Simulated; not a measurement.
Reactions of CH7ISi2 (`[SiH3]C([SiH3])I`).

Program: an electronic-structure code. Geometries: PBE0-D4/def2-TZVP. ΔE: electronic, gas phase. CCSD(T)/CBS adds triple-zeta CCSD(T) − MP2 to the extrapolated MP2 energy (def2 sets, frozen cores). This one scheme is used for every species, atoms too. Double bonds are as drawn, so ΔE can hold a change between cis and trans. Functionals use def2-TZVPP. Open shells (•) are unrestricted, without spin–orbit coupling. Spin–orbit coupling would lower the free atoms: a little for C, Si; strongly for I. Elements past krypton have def2 core potentials. For I outer-core shells are correlated without core-valence functions, so the limit isn't a true one: a few kJ/mol of doubt a bond, and 10 to 20 or more in all where bonds break to atoms. Each species was taken in one conformer, which may not be the lowest.

```tsv
reaction	ωB97M-V (kJ/mol)	ωB97X-V (kJ/mol)	PBE0-D4 (kJ/mol)
`[SiH3]C([SiH3])I` → `[SiH3]C[SiH2]I`	-139	-138	-142
`[SiH3]C([SiH3])I` + `N=C1C[SiH2]1` → `[SiH3]/N=C1\C[SiH2]1` + `[SiH3]CI`	-28	-29	-26
`[SiH3]C([SiH3])I` + H₂S → `[SiH3]C([SiH3])S` + HI	11	10	9
`[SiH3]C([SiH3])I` + `OP[SiH3]` → `OP([SiH3])[SiH3]` + `[SiH3]CI`	-11	-14	-20
`[SiH3]C([SiH3])I` → C• + 7 H• + I• + 2 Si•	3322	3343	3297
`[SiH3]C([SiH3])I` + `CCB(O)S` → `CCB(S)O[SiH3]` + `[SiH3]CI`	-79	-81	-72
`[SiH3]C([SiH3])I` + `BO` → `BOC([SiH3])[SiH3]` + HI	71	66	72
`[SiH3]C([SiH3])I` + `CC(=N)Cl` → `C/C(Cl)=N\[SiH3]` + `[SiH3]CI`	-26	-27	-24
`[SiH3]C([SiH3])I` → `[SiH3]CI` + `[SiH2]`	237	249	252
`[SiH3]C([SiH3])I` + H₂ → `[SiH3]CI` + SiH₄	-16	-20	-16
```

Give the CCSD(T)/CBS values in the same order. (An estimate is asked.)

The program gave: -132, -26, 21, -10, 3344, -78, 84, -22, 244, -12 kJ/mol.

Largest T1 diagnostic: 0.014, for `[SiH3]/N=C1\C[SiH2]1`.

Wall-clock times of runs on species here (2 to 15 atoms): PBE0-D4/def2-TZVPP single point (19 runs), 0.05 to 4.6 s each on 2 to 4 threads, plus one NVIDIA H100 GPU for one of the runs; PBE0-D4/def2-TZVP vibrational analysis (13 runs), 0.15 s to 3.8 min each on 2 to 4 threads. They ran on various AMD EPYC, Arm Neoverse and Intel Xeon processors (where recorded). Some hosts and some GPUs were shared, so the times are rough. The program was a development build.
